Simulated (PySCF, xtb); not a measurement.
Ga(F)2(vinyl) (C2H3F2Ga), SMILES C=[CH][Ga]([F])[F]. One conformer was computed; it need not be the lowest.

Harmonic wavenumbers (cm⁻¹) from GFN2-xTB run with xtb at its own minimum, in rising order: 62, 85, 120, 133, 267, 416, 462, 466, 503, 900, 944, 998, 1156, 1359, 1636, 3027, 3046, 3071.

Q: What does TPSSh-D3(BJ)/def2-SVP run with PySCF give at its own minimum? (The exact figures need the calculation; the answer reports its results.)

A: 79, 89, 185, 196, 298, 482, 578, 700, 721, 999, 1012, 1041, 1263, 1426, 1648, 3120, 3162, 3215. Paired by order, the mean absolute difference is 87 cm⁻¹ and the zero-point energies are 26.7 and 28.9 kcal/mol.
